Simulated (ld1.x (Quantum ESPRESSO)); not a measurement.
Logarithmic derivatives: manganese (Mn), TM

manganese (Mn), norm-conserving Troullier–Martins (Kleinman–Bylander form), made with ld1.x (Quantum ESPRESSO) 7.5 (LDA (PZ), scalar-relativistic). Core [Ne] 3s2, reference 3p6 3d5 4s1.75 4p0 (charge +0.25). Waves: 4s (bound): rc 2.50 bohr; 3p (bound): rc 1.35 bohr; 3d (bound): rc 1.15 bohr. Local part: the d channel. Core correction: a·sin(br)/r model core inside 1.15 bohr.

The phase is arctan(r·u′/u) with u = r·R(r), unwrapped; energies in Ry, scanned from -6 to 5 Ry. A pole is an energy at which the radial function vanishes at the test radius. The pseudo phase is shifted by a multiple of π to meet the all-electron one at the reference energy, and phase errors are pseudo minus all-electron; the curves can meet again beyond the range given. Levels narrower than the energy grid can be missing from the lists of poles.

```json
{"channel": "s", "radius (bohr)": "2.68", "reference energy (Ry)": "-0.51", "poles, all-electron": "1.28", "poles, pseudo": "0.95, 2.61", "unbroken range about the reference energy with phases within 0.05 rad": "below 0.9", "phase error 1 Ry above the reference energy (rad)": "-0.024"}
{"channel": "p", "radius (bohr)": "2.68", "reference energy (Ry)": "-4.15", "poles, all-electron": "-4.13, 2.22", "poles, pseudo": "-4.13, 2.23", "unbroken range about the reference energy with phases within 0.05 rad": "the whole range", "phase error 1 Ry above the reference energy (rad)": "+0.000"}
{"channel": "d", "radius (bohr)": "2.68", "reference energy (Ry)": "-0.66", "poles, all-electron": "-0.52, 3.81", "poles, pseudo": "-0.52, 3.89", "unbroken range about the reference energy with phases within 0.05 rad": "the whole range", "phase error 1 Ry above the reference energy (rad)": "+0.002"}
```

Note: ghost state, extra bound levels that the all-electron valence spectrum of the same l lacks: s at -336.7 eV. A true bound ghost makes a file unfit for plane-wave use.

Phases in the d channel:

```csv
E (Ry),all-electron,pseudo
-6.00,1.419,1.419
-5.74,1.415,1.415
-5.48,1.411,1.411
-5.22,1.407,1.407
-4.96,1.403,1.403
-4.70,1.399,1.399
-4.44,1.393,1.393
-4.18,1.388,1.388
-3.92,1.382,1.382
-3.66,1.375,1.375
-3.40,1.367,1.367
-3.14,1.359,1.359
-2.88,1.349,1.349
-2.62,1.338,1.338
-2.36,1.324,1.324
-2.10,1.307,1.307
-1.84,1.286,1.286
-1.58,1.256,1.256
-1.32,1.208,1.208
-1.06,1.107,1.107
-0.80,0.561,0.562
-0.54,-1.543,-1.543
-0.28,-1.771,-1.771
-0.02,-1.868,-1.867
0.24,-1.953,-1.952
0.50,-2.056,-2.053
0.76,-2.209,-2.203
1.02,-2.471,-2.457
1.28,-2.949,-2.918
1.54,-3.584,-3.547
1.80,-4.038,-4.013
2.06,-4.284,-4.267
2.32,-4.425,-4.412
2.58,-4.514,-4.504
2.84,-4.577,-4.568
3.10,-4.623,-4.615
3.36,-4.661,-4.653
3.62,-4.692,-4.684
3.88,-4.719,-4.711
4.14,-4.745,-4.736
4.40,-4.769,-4.759
4.66,-4.794,-4.782
4.92,-4.820,-4.806
```

Timing: the calculation behind this needed 2.4 s of wall time on one thread (processor not recorded).
